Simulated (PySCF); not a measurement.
The aim was a calculation of Br$_{2}$Sn, charge +1, doublet, at a GFN2-xTB geometry (such geometries of metal compounds can be far from the true shape) (a state made from the parent by changing its charge; the spin is typed, not shown lowest) (core potentials on Sn) with PBE0/def2-SV(P) (PySCF).

PySCF was given this input:
```python
from pyscf import gto, scf, dft

mol = gto.M(
    atom='''
Sn   -0.022827   -0.001016    1.021012
Br    1.036393    1.686731   -0.704810
Br   -1.003783   -1.685280   -0.753778
''',
    basis='def2-sv(p)',
    ecp={'Sn': 'def2-sv(p)'},
    charge=1,
    spin=1,
    verbose=4,
)

mf = dft.UKS(mol)
mf.xc = 'pbe0'
mf.max_cycles = 200
mf.conv_tol = 1e-2
mf.kernel()
```

Output, abridged:

```
PySCF version 2.14.0

[INPUT] verbose = 4
[INPUT] num. atoms = 3
[INPUT] num. electrons = 91
[INPUT] charge = 1
[INPUT] spin (= nelec alpha-beta = 2S) = 1
[INPUT] symmetry False subgroup None
[INPUT] Mole.unit = angstrom
[INPUT] Symbol           X                Y                Z      unit          X                Y                Z       unit  Magmom
[INPUT]  1 Sn    -0.022827000000  -0.001016000000   1.021012000000 AA   -0.043136778245  -0.001919961743   1.929433049894 Bohr   0.0
[INPUT]  2 Br     1.036393000000   1.686731000000  -0.704810000000 AA    1.958498927416   3.187459635814  -1.331897869855 Bohr   0.0
[INPUT]  3 Br    -1.003783000000  -1.685280000000  -0.753778000000 AA   -1.896874958494  -3.184717643207  -1.424433978722 Bohr   0.0

nuclear repulsion = 473.61330572534
number of shells = 34
number of NR pGTOs = 209
number of NR cGTOs = 90
basis = def2-sv(p)
ecp = {'Sn': 'def2-sv(p)'}

******** <class 'pyscf.dft.uks.UKS'> ********
method = UKS
initial guess = minao
damping factor = 0
level_shift factor = 0
DIIS = <class 'pyscf.scf.diis.CDIIS'>
diis_start_cycle = 1
diis_space = 8
diis_damp = 0
SCF conv_tol = 0.01
SCF conv_tol_grad = None
SCF max_cycles = 50
direct_scf = True
direct_scf_tol = 1e-13
number electrons alpha = 46  beta = 45
XC library pyscf.dft.libxc version 7.1.2
    S. Lehtola, C. Steigemann, M. J. T. Oliveira, and M. A. L. Marques,  SoftwareX 7, 1–5 (2018)
XC functionals = pbe0
    C. Adamo and V. Barone,  J. Chem. Phys. 110, 6158 (1999)
    M. Ernzerhof and G. E. Scuseria,  J. Chem. Phys. 110, 5029 (1999)
radial grids:
    Treutler-Ahlrichs [JCP 102, 346 (1995); DOI:10.1063/1.469408] (M4) radial grids

becke partition: Becke, JCP 88, 2547 (1988); DOI:10.1063/1.454033
pruning grids: <function nwchem_prune>
grids dens level: 3
symmetrized grids: False
atomic radii adjust function: <function treutler_atomic_radii_adjust>
small_rho_cutoff = 0
<class 'pyscf.dft.uks.UKS'> does not have attributes  max_cycles
Set gradient conv threshold to 0.1
tot grids = 62808
init E= -5336.71515625471

cycle= 1 E= -5357.96944382064  delta_E= -21.3  |g|= 2.19  |ddm|= 5.31
cycle= 2 E= -5327.94187252047  delta_E=   30  |g|= 9.04  |ddm|= 14.2
cycle= 3 E= -5359.6157701473  delta_E= -31.7  |g|=  1.4  |ddm|= 12.7
cycle= 4 E= -5361.06895129544  delta_E= -1.45  |g|= 0.431  |ddm|= 2.74
cycle= 5 E= -5361.14528515731  delta_E= -0.0763  |g|= 0.0978  |ddm|= 0.549
cycle= 6 E= -5361.1472838033  delta_E= -0.002  |g|= 0.0168  |ddm|= 0.0809
Extra cycle  E= -5361.1473602399  delta_E= -7.64e-05  |g|= 0.0137  |ddm|= 0.0405
converged SCF energy = -5361.1473602399  <S^2> = 0.75764077  2S+1 = 2.0076262
```

**Question.** What went wrong, and how is it mended?

**Answer.** mf.max_cycles is no attribute (max_cycle is), and conv_tol is loose. The run ends without an error, but with the wrong result: -5361.14736 Eh against -5361.14752 Eh for the correct input (0.101 kcal/mol). Mend: drop both lines.
```diff
 mf.xc = 'pbe0'
-mf.max_cycles = 200
-mf.conv_tol = 1e-2
 mf.kernel()
```
